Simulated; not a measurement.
```yaml
crystal:
  periodic: [false, false, false]
  atoms:
    - {symbol: C, position_ang: [-4.152482, 0.855263, 0.896859]}
    - {symbol: C, position_ang: [-3.085413, 0.046680, 0.169199]}
    - {symbol: C, position_ang: [-1.666754, 0.507897, 0.495586]}
    - {symbol: C, position_ang: [-0.628900, -0.321385, -0.248646]}
    - {symbol: N, position_ang: [0.746976, 0.127773, 0.049759]}
    - {symbol: C, position_ang: [1.334761, 1.044534, -0.745361]}
    - {symbol: C, position_ang: [2.613423, 1.500790, -0.472656]}
    - {symbol: C, position_ang: [3.302924, 0.977393, 0.620715]}
    - {symbol: C, position_ang: [2.691733, 0.001909, 1.407643]}
    - {symbol: C, position_ang: [1.411120, -0.417979, 1.088792]}
    - {symbol: H, position_ang: [-4.036973, 0.777273, 1.990343]}
    - {symbol: H, position_ang: [-5.163844, 0.503807, 0.642609]}
    - {symbol: H, position_ang: [-4.094008, 1.923796, 0.632247]}
    - {symbol: H, position_ang: [-3.184362, -1.023901, 0.423791]}
    - {symbol: H, position_ang: [-3.242874, 0.111217, -0.922528]}
    - {symbol: H, position_ang: [-1.490578, 0.436751, 1.585410]}
    - {symbol: H, position_ang: [-1.549782, 1.575724, 0.231116]}
    - {symbol: H, position_ang: [-0.663408, -1.389006, 0.005804]}
    - {symbol: H, position_ang: [-0.739106, -0.270303, -1.339493]}
    - {symbol: H, position_ang: [0.754112, 1.374909, -1.606673]}
    - {symbol: H, position_ang: [3.069446, 2.233620, -1.140083]}
    - {symbol: H, position_ang: [4.321919, 1.305739, 0.840127]}
    - {symbol: H, position_ang: [3.210384, -0.465815, 2.245919]}
    - {symbol: H, position_ang: [0.889075, -1.206243, 1.630967]}
    - {symbol: F, position_ang: [2.250911, -3.098395, -2.540986]}
    - {symbol: B, position_ang: [1.887912, -2.065206, -1.716051]}
    - {symbol: F, position_ang: [3.004815, -1.356820, -1.232116]}
    - {symbol: F, position_ang: [1.049696, -1.138183, -2.404095]}
    - {symbol: F, position_ang: [1.159278, -2.551872, -0.588176]}
basis:
  gaussian: {orbitals: def2-TZVP}
magnetization: {spin_polarized: true, initial_magnetization: 2}
hamiltonian: {xc: pbe0, dispersion: d4}
scf: {omitted_lower_state_checks: [starts]}
output: {orbitals: {seedname: orbitals}}
```

```sh
$ dft run in.yaml --threads 4 --pin off --events-out ev --progress --plain --max-ram 6963MiB
```

(1) Does this run fit into the memory that it is given?

Answers

(1) No. It has 549 basis functions, and the program plans for 10 GiB where 7 GiB are given.

Time and hardware: the PBE0-D4/def2-TZVP single point behind this (29 atoms in its input) lasted 33 s of wall time on 4 threads of Arm Neoverse N1. The host was shared, so the time is rough. The program was a development build.
